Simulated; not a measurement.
`C[SiH2][GeH3]` + CH₃OH → `CO[SiH2][GeH3]` + CH₄ at 400 K and 1 bar (ligand exchange at the Si–C bond).

Isolated molecules relaxed with PBE0-D4/def2-TZVP; ΔE leaves out vibrations. CBS: MP2 limit from def2 TZ/QZ plus the TZ coupled-cluster correction, frozen cores. This one scheme is used for every species. For Ge outer-core shells are correlated without core-valence functions, which leaves a few kJ/mol of doubt a bond. Scalar relativity is left out up to krypton. Each species was taken in one conformer, which may not be the lowest.

```
         species  CCSD(T)/CBS energy (Eh)  H − E (kJ/mol)  S (J/(mol·K))
 `C[SiH2][GeH3]`              -2408.05773           234.1          375.6
           CH₃OH               -115.61712           151.2          252.6
`CO[SiH2][GeH3]`              -2483.24690           253.9          414.1
             CH₄                -40.46206           131.3          197.2
```

H − E and S are ideal-gas, rigid-rotor, harmonic terms from PBE0-D4/def2-TZVP, for one conformer and one mirror image of each species. 1 Eh = 2625.50 kJ/mol, R = 8.31446 J/(mol·K).

Question: By hand: ΔE, ΔH, ΔS and ΔG.

Answer: ΔE = (-2483.24690) + (-40.46206) − (-2408.05773) − (-115.61712) = -0.03411 Eh = -89.6 kJ/mol. Δ(H − E) = 253.9 + 131.3 − 234.1 − 151.2 = -0.1, so ΔH = -89.7 kJ/mol. ΔS = 414.1 + 197.2 − 375.6 − 252.6 = -16.9 J/(mol·K). ΔG = -89.7 − 400 × (-16.9)/1000 = -82.9 kJ/mol.

Question: By hand: the equilibrium constant, and the temperature at which ΔG would vanish if ΔH and ΔS stayed fixed.

Answer: log₁₀ K = −ΔG/(RT ln 10) = 10.8. ΔG = 0 at ΔH/ΔS = 5308 K, far beyond where these terms or the molecules hold.

ΔH outweighs TΔS. A doubt of 5 kJ/mol in ΔE shifts log₁₀ K by 0.7 here. Other conformers and mirror images would add mixing entropy, several J/(mol·K) or more a flexible species. Modes under 60 cm⁻¹, often nearly free rotors, make the harmonic entropy too high. These are equilibria of isolated gas molecules and say nothing of rates. Largest T1 diagnostic: 0.012 (customary marks: 0.02 for closed shells, 0.045 for open ones).

Wall times of runs on species here (5 to 12 atoms): PBE0-D4/def2-TZVP relaxation (4 runs), 0.85 to 44 s each; PBE0-D4/def2-TZVP vibrational analysis (4 runs), 1.7 s to 2.8 min each. They ran on 2 to 4 threads of Arm Neoverse V1 or Arm Neoverse V2 (where recorded). Some hosts were shared with other jobs. The program was a development build.
